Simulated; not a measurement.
All-electron atom: Au2+ in [Xe] 4f14 5d9 (the NIST ground configuration).

Calculated with a radial shooting solver on a logarithmic mesh with Libxc functionals: scalar-relativistic Kohn-Sham, Wu-Cohen GGA, spin-polarised, spherical densities, finite nucleus; open shells are filled with parallel spins first (spin-orbit coupling, left out, can overturn this in heavy ions); Fermi nuclear charge, rms radius 5.4371 fm.

Energy parts (eV):
total: -517159.00
kinetic: 578286.02
electron-nucleus: -1284941.84
Hartree: 199301.73
exchange-correlation: -9804.91

Orbitals (lengths in bohr, moments of r in powers of bohr; r(max) is where P^2 peaks; r(90%) holds 90 % of the orbital's charge):
orbital	occ.	eigenvalue (eV)	r(90%)	<r^4>	r(max)
1s up	1	-80756.46	0.0308	4.250e-07	0.01042
1s down	1	-80756.46	0.0308	4.250e-07	0.01042
2s up	1	-14267.43	0.111	0.00006229	0.06019
2s down	1	-14267.36	0.111	0.00006229	0.06019
2p up	3	-12343.06	0.105	0.00005051	0.04981
2p down	3	-12343.00	0.105	0.00005051	0.04981
3s up	1	-3384.002	0.270	0.002253	0.1697
3s down	1	-3383.972	0.270	0.002253	0.1697
3p up	3	-2825.498	0.277	0.002474	0.1690
3p down	3	-2825.465	0.277	0.002474	0.1690
3d up	5	-2227.241	0.260	0.001902	0.1376
3d down	5	-2227.187	0.260	0.001902	0.1376
4s up	1	-751.3090	0.584	0.05052	0.3827
4s down	1	-751.2342	0.584	0.05052	0.3827
4p up	3	-568.0656	0.629	0.06755	0.4028
4p down	3	-567.9943	0.629	0.06754	0.4028
4d up	5	-347.6507	0.684	0.09361	0.4103
4d down	5	-347.5681	0.684	0.09353	0.4103
4f up	7	-102.9760	0.801	0.1874	0.3754
4f down	7	-102.8604	0.800	0.1863	0.3754
5s up	1	-130.2472	1.32	1.347	0.8478
5s down	1	-129.7570	1.32	1.341	0.8472
5p up	3	-81.6269	1.55	2.521	0.9522
5p down	3	-81.0298	1.55	2.514	0.9512
5d up	5	-27.6865	2.29	11.97	1.202
5d down	4	-27.0317	2.30	12.23	1.201
6s up	0	-22.9625	3.49	63.56	2.122
6s down	0	-22.5334	3.52	65.58	2.129
6p up	0	-14.6341	4.49	172.7	2.668
6p down	0	-14.3597	4.54	180.0	2.694

The highest occupied level is 5d down at -27.032 eV. Summed over all electrons, <r^2> = 42.20 bohr^2, which gives a Langevin (diamagnetic) susceptibility term of -33.4 x 10^-6 cm^3/mol. For comparison, the ionisation energy in NIST's Atomic Spectra Database is 30 eV (theoretical). In exact Kohn-Sham theory the highest level is minus the ionisation energy, but local and semilocal functionals leave it too shallow, through self-interaction and a potential that decays too fast; potentials with the right tail come closer.

The run behind this took 0.33 s of wall time on one thread (processor not recorded).
